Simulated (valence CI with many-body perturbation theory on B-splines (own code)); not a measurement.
Energy levels of Pa84+

Calculated by valence CI with perturbative core correlation (CI+MBPT): five valence electrons over a frozen Dirac-Fock core [He], radial functions for each j: 11 s, 11 p, 10 d, 8 f, 5 g, 2 h, with the one-electron correlation potential Σ1, the two-electron term Σ2, the three-electron term Σ3, Breit, model QED; selected CI, second order for the rest, scaled by the run's own slope (own B-spline code, finite nucleus).

No measured spectrum was set against this ion. As an estimate, large intervals hold to a few tenths of a per cent, small ones and those within an open d or f shell to about a per cent. Among the levels kept, up to 7300 cm⁻¹ of a level comes from second order outside the variational space, and about a tenth of that is noise between levels of different J, which matters for small intervals.

Levels 91 to 135 of 212, with energies above the lowest level, (2s^2 2p1/2^2 2p3/2) J=3/2. "Leading %" is the weight of the configuration and term that name the level; weights of strongly mixed levels are sums over their largest components and can fall short, so below about 35 % the name and the second component can differ from the true leading terms, or belong to a minority configuration. In the jj column 3d3/2^4 stands for four electrons in 3d with j = 3/2.

```tsv
No.	Configuration	Term	J	E (eV)	Leading %	Leading jj	Second component	g
91	2s²2p²3p	⁴P°	3/2	20991	28	2s^2 2p3/2^2 3p1/2 (98 %)	19 % 2s²2p²3p ⁴S°	1.405
92	2s²2p²3p	²D°	5/2	20992	37	2s^2 2p3/2^2 3p1/2 (98 %)	26 % 2s²2p²3p ²F°	1.149
93	2s²2p²3p	²P°	1/2	21077	74	2s^2 2p3/2^2 3p1/2 (98 %)	18 % 2s²2p²3p ⁴D°	0.635
94	2s2p³3s	⁶S°	5/2	21160	50	2s 2p1/2 2p3/2^2 3s (100 %)	41 % 2s2p³3s ⁴D°	1.624
95	2s2p³3s	⁴S°	3/2	21201	49	2s 2p1/2 2p3/2^2 3s (99 %)	31 % 2s2p³3s ⁴D°	1.455
96	2s2p³3s	⁴D°	7/2	21205	100	2s 2p1/2 2p3/2^2 3s (100 %)		1.370
97	2s2p³3s	²D°	5/2	21245	76	2s 2p1/2 2p3/2^2 3s (100 %)	22 % 2s2p³3s ⁴D°	1.181
98	2s2p³3p	⁶P	3/2	21312	41	2s 2p1/2 2p3/2^2 3p1/2 (100 %)	20 % 2s2p³3p ⁴D	1.712
99	2s2p³3s	⁴P°	1/2	21313	85	2s 2p1/2 2p3/2^2 3s (100 %)	15 % 2s2p³3s ²P°	2.332
100	2s2p³3p	⁴F	5/2	21324	29	2s 2p1/2 2p3/2^2 3p1/2 (100 %)	22 % 2s2p³3p ⁴P	1.314
101	2s2p³3s	²S°	1/2	21346	55	2s 2p1/2 2p3/2^2 3s (100 %)	44 % 2s2p³3s ⁴D°	1.063
102	2s2p³3s	⁴P°	3/2	21348	43	2s 2p1/2 2p3/2^2 3s (100 %)	34 % 2s2p³3s ²P°	1.422
103	2s2p³3s	²D°	3/2	21350	66	2s 2p1/2 2p3/2^2 3s (100 %)	12 % 2s2p³3s ⁴S°	1.053
104	2s2p³3s	⁴S°	3/2	21356	40	2s 2p1/2 2p3/2^2 3s (100 %)	33 % 2s2p³3s ²D°	1.352
105	2s2p³3p	²F	7/2	21358	44	2s 2p1/2 2p3/2^2 3p1/2 (100 %)	33 % 2s2p³3p ⁴F	1.180
106	2s2p³3s	²D°	5/2	21361	85	2s 2p1/2 2p3/2^2 3s (100 %)	11 % 2s2p³3s ⁴D°	1.192
107	2s2p³3s	²P°	1/2	21392	96	2s 2p1/2 2p3/2^2 3s (100 %)		0.650
108	2s2p³3p	⁴P	5/2	21418	51	2s 2p1/2 2p3/2^2 3p1/2 (100 %)	26 % 2s2p³3p ²D	1.395
109	2s2p³3p	⁴D	1/2	21460	71	2s 2p1/2 2p3/2^2 3p1/2 (100 %)	22 % 2s2p³3p ²P	0.244
110	2s2p³3p	⁴P	1/2	21483	52	2s 2p1/2 2p3/2^2 3p1/2 (100 %)	26 % 2s2p³3p ²P	1.513
111	2s2p³3p	²P	3/2	21485	29	2s 2p1/2 2p3/2^2 3p1/2 (100 %)	27 % 2s2p³3p ⁴F	1.018
112	2s2p³3p	²F	5/2	21489	62	2s 2p1/2 2p3/2^2 3p1/2 (100 %)	17 % 2s2p³3p ²D	0.949
113	2s2p³3p	⁴D	3/2	21494	36	2s 2p1/2 2p3/2^2 3p1/2 (100 %)	36 % 2s2p³3p ²D	1.049
114	2s2p³3p	²P	3/2	21560	40	2s 2p1/2 2p3/2^2 3p1/2 (100 %)	23 % 2s2p³3p ²D	1.153
115	2s2p³3p	⁴P	1/2	21562	42	2s 2p1/2 2p3/2^2 3p1/2 (100 %)	33 % 2s2p³3p ²S	1.850
116	2s²2p²5s	⁴P	1/2	21624	45	2s^2 2p1/2^2 5s (100 %)	33 % 2s²2p²5s ²S	1.992
117	2s²2p²5p	²P°	1/2	21654	48	2s^2 2p1/2^2 5p1/2 (100 %)	38 % 2s²2p²5p ⁴D°	0.654
118	2p⁴3s	⁴P	5/2	21822	67	2p1/2^2 2p3/2^2 3s (99 %)	32 % 2p⁴3s ²D	1.419
119	2p⁴3s	²P	3/2	21837	55	2p1/2^2 2p3/2^2 3s (99 %)	32 % 2p⁴3s ²D	1.143
120	2s²2p²5p	²P°	3/2	21887	36	2s^2 2p1/2^2 5p3/2 (100 %)	19 % 2s²2p²5p ⁴D°	1.326
121	2s²2p²5d	²D	3/2	21908	44	2s^2 2p1/2^2 5d3/2 (100 %)	32 % 2s²2p²5d ⁴F	0.791
122	2p⁴3s	²S	1/2	21916	65	2p1/2^2 2p3/2^2 3s (99 %)	23 % 2p⁴3s ⁴P	1.970
123	2p⁴3p	⁴P°	3/2	21965	30	2p1/2^2 2p3/2^2 3p1/2 (99 %)	18 % 2p⁴3p ⁴S°	1.413
124	2p⁴3p	²D°	5/2	21965	36	2p1/2^2 2p3/2^2 3p1/2 (99 %)	26 % 2p⁴3p ⁴D°	1.152
125	2s²2p²5d	²D	5/2	21968	38	2s^2 2p1/2^2 5d5/2 (100 %)	18 % 2s²2p²5d ⁴D	1.193
126	2s²2p²5f	²F°	5/2	21979	43	2s^2 2p1/2^2 5f5/2 (100 %)	29 % 2s²2p²5f ⁴G°	0.849
127	2s²2p²5f	²F°	7/2	22006	38	2s^2 2p1/2^2 5f7/2 (100 %)	17 % 2s²2p²5f ²G°	1.135
128	2s²2p²5g	²G	7/2	22007	42	2s^2 2p1/2^2 5g7/2 (100 %)	28 % 2s²2p²5g ⁴H	0.881
129	2s²2p²5g	²G	9/2	22022	39	2s^2 2p1/2^2 5g9/2 (100 %)	18 % 2s²2p²5g ⁴F	1.104
130	2p⁴3p	²P°	1/2	22053	73	2p1/2^2 2p3/2^2 3p1/2 (99 %)	19 % 2p⁴3p ⁴D°	0.631
131	2s²2p²3p	⁴D°	7/2	22068	65	2s^2 2p3/2^2 3p3/2 (99 %)	34 % 2s²2p²3p ²F°	1.289
132	2s²2p²3p	²D°	5/2	22069	52	2s^2 2p3/2^2 3p3/2 (99 %)	38 % 2s²2p²3p ⁴P°	1.287
133	2s²2p²3p	²P°	1/2	22070	52	2s^2 2p3/2^2 3p3/2 (99 %)	36 % 2s²2p²3p ²S°	1.235
134	2s²2p²3p	²P°	3/2	22137	61	2s^2 2p3/2^2 3p3/2 (99 %)	14 % 2s²2p²3p ²D°	1.285
135	2s²2p²3p	²P°	3/2	22174	61	2s^2 2p3/2^2 3p3/2 (99 %)	14 % 2s²2p²3p ²D°	1.304
```

Where two levels of one J and parity lie close, their mixing, g and order are uncertain.

The calculation behind this took 2.3 min of wall time on one thread of Arm Neoverse V1. The host was shared, so the time is rough.
